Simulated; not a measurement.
AlCl2(SMe) (CH₃AlCl₂S). Charge 0, multiplicity 3. Geometry r2SCAN-D4/def2-SVP, that of the neutral singlet; atoms count from 1.

```xyz
8

Al    1.460    0.253   -0.801
Cl    0.457    1.893   -1.644
Cl    3.439   -0.141   -1.347
S     0.493   -1.036    0.631
C    -1.206   -0.337    0.762
H    -1.312    0.601    0.202
H    -1.414   -0.154    1.824
H    -1.918   -1.078    0.373
```

At PBE0-D4/def2-TZVP a singlet of charge 0 lies 5.07 eV below the triplet at the same geometry.

Problem. Estimate the Mulliken populations from the PBE0/def2-TZVP orbitals of the program.

Solution. 
```
atom  charge (e)  spin (α − β)
 Al1        0.13          0.72
 Cl2       -0.24          0.03
 Cl3       -0.23          0.02
  S4        0.12          1.15
  C5       -0.21         -0.08
  H6        0.16          0.02
  H7        0.13          0.07
  H8        0.14          0.07
```
Mulliken values depend strongly on the basis.

Problem. Where does the spin sit?

Solution. Summed by element: Al 0.72, Cl 0.05, S 1.15, C -0.08, H 0.16, of 2 unpaired in all. Largest on single atoms: S4 1.15, Al1 0.72, C5 -0.08.

Problem. And the Mayer bond orders between heavy atoms (over 0.3)?

Solution. Al1–Cl2 1.12 (2.10 Å); Al1–Cl3 1.18 (2.09 Å); Al1–S4 1.06 (2.16 Å); S4–C5 0.76 (1.84 Å).
